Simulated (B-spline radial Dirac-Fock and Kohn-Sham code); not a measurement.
# What relativity does to the binding energies of Np³⁷⁺

System: Np³⁷⁺, [Kr] 4d10 4f10.

Both columns are ΔSCF binding energies of the configuration average from a radial B-spline solver: non-relativistic Hartree-Fock with a point nucleus, and Dirac-Fock with a finite nucleus and the Coulomb interaction alone, averaged over the two j levels with weights 2j+1.

```
shell  Hartree-Fock (eV)  Dirac-Fock (eV)  shift (eV)  shift (%)
   1s           104669.0         120792.5   +16123.51     +15.40
   2s            19411.4          23886.0    +4474.62     +23.05
   2p            18805.6          20363.7    +1558.03      +8.28
   3s             5910.8           7086.1    +1175.34     +19.88
   3p             5616.4           6080.7     +464.37      +8.27
   3d             5074.5           5065.6       -8.84      -0.17
   4s             2389.1           2742.7     +353.64     +14.80
   4p             2250.5           2394.5     +144.03      +6.40
   4d             1995.2           2003.5       +8.36      +0.42
   4f             1657.2           1634.2      -23.07      -1.39
```

Relativity binds 1s, 2s, 2p, 3s, 3p, 4s, 4p, 4d more strongly, among those listed most of all 2s in relative terms, and 3d, 4f more weakly, because the contracted s and p shells screen the nucleus better.

Values without a named source are computed, but for edge energies of neutral atoms, which are taken from tables.
